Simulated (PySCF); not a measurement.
C$_{2}$H$_{4}$O$_{2}$, charge -1, doublet, geometry from GFN2-xTB (a state made from the parent by changing its charge; the spin is typed, not shown lowest) (in this run its highest filled SCF level lies above zero, so its values depend strongly on the basis, on diffuse functions most of all); BLYP/6-31G (PySCF).

This input is right and runs as meant.

The PySCF input:
```python
from pyscf import gto, scf, dft

mol = gto.M(
    atom='''
C    -1.36059689   -0.36123287    0.11215440
C     0.00602229    0.30941750    0.05000233
O     0.96225085   -0.51607756    0.83658123
O     0.47334909    0.80425830   -1.05068424
H    -2.10577931    0.30955893   -0.31843029
H    -1.41225148   -1.32002693   -0.43922690
H    -1.62321406   -0.56690330    1.15273752
H     1.78389279   -0.41718237    0.34480342
''',
    basis='6-31g',
    charge=-1,
    spin=1,
    verbose=5,
)

mf = dft.UKS(mol)
mf.xc = 'blyp'
mf.kernel()
```

It converges to -228.87563 Eh.

Edit:
```diff
     spin=1,
+    max_memory=4,
 )
```

Question: What does the program do after this edit?

Answer: max_memory was typed in GB, but PySCF reads MB. The program accepts it and gives the same energy as the correct input, -228.87563 Eh, so here the slip does no harm.

Edit:
```diff
-C     0.00602229    0.30941750    0.05000233
+C     0,00602229    0.30941750    0.05000233
```

Question: Predict the outcome of the edited job.

Answer: A coordinate of atom 2 has a decimal comma. The run doesn't converge: `SCF not converged.`.
